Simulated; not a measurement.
A CCSD(T) single point on CH₆Cl₂Si₂, SMILES `[SiH3]C([SiH3])(Cl)Cl`.

```yaml
crystal:
  periodic: [false, false, false]
  atoms:
    - {symbol: Si, position_ang: [-1.600506, 0.292826, 0.163915]}
    - {symbol: C, position_ang: [0.224134, 0.580955, -0.269286]}
    - {symbol: Si, position_ang: [1.406047, -0.857570, 0.096398]}
    - {symbol: Cl, position_ang: [0.314632, 0.920544, -2.024939]}
    - {symbol: Cl, position_ang: [0.786197, 1.994440, 0.675143]}
    - {symbol: H, position_ang: [-2.359973, 1.514163, -0.189083]}
    - {symbol: H, position_ang: [-2.081249, -0.876342, -0.613462]}
    - {symbol: H, position_ang: [-1.691563, 0.010970, 1.618102]}
    - {symbol: H, position_ang: [1.342992, -1.149723, 1.550033]}
    - {symbol: H, position_ang: [2.771972, -0.449669, -0.304758]}
    - {symbol: H, position_ang: [0.952817, -2.037493, -0.681263]}
basis:
  gaussian: {orbitals: def2-TZVPP}
correlation: {method: ccsd_t}
```

```sh
$ dft run in.yaml --threads 4 --pin off --events-out ev --progress --plain --max-ram 10444MiB
```

Output of the program, abridged:

```
Functional definition: HF
1630 factors; integrals over basis functions are off by at most 9.0e-4 eV
mean field evaluation 1: about -41855.7975 eV, gradient 2.0e1 eV
mean field evaluation 2: about -41856.1757 eV, gradient 2.1e1 eV
mean field evaluation 4: about -41858.3215 eV, gradient 4.8e0 eV
mean field evaluation 8: about -41858.3917 eV, gradient 1.8e-1 eV
mean field -41858.39193750 eV, -1538.2675310659 hartree, gradient 3.1e-6 eV, S^2 0.000000; 0 other end points of the search recorded, 0 dependent functions left out
21 core orbitals not correlated: weight in the atoms' cores, before any rotation towards them, 1.000 or more for the frozen orbitals, at most 0.000 for the correlated occupied ones
reference -41858.39193750 eV, -1538.2675310659 hartree; 16, 16 occupied and 246, 246 virtual orbitals, 1630 factors
second order -21.99383874 eV of doubles, -0.00000000 eV of singles
cycle   1  -23.18307371 eV  change    -1.2e0 eV  update   1.1e-1
cycle   2  -23.86270114 eV  change   -6.8e-1 eV  update   3.4e-2
cycle   3  -23.98237882 eV  change   -1.2e-1 eV  update   1.5e-2
cycle   4  -23.97343944 eV  change    8.9e-3 eV  update   3.7e-3
cycle   5  -23.97176200 eV  change    1.7e-3 eV  update   1.4e-3
cycle   6  -23.97165231 eV  change    1.1e-4 eV  update   3.9e-4
cycle   7  -23.97155754 eV  change    9.5e-5 eV  update   1.4e-4
cycle   8  -23.97158065 eV  change   -2.3e-5 eV  update   4.5e-5
cycle   9  -23.97159626 eV  change   -1.6e-5 eV  update   1.8e-5
perturbative correction -1.03803422 eV, -0.0381470541 hartree
Total energy: -41883.40156798 eV, -1539.1866180340 hartree
```

It took 4 min on 4 threads of an Arm Neoverse V1 on a shared host, with 7.4 GiB of host memory at the peak.

Correlation energy per correlated electron: -0.782 eV. T1 diagnostic: 0.0113.
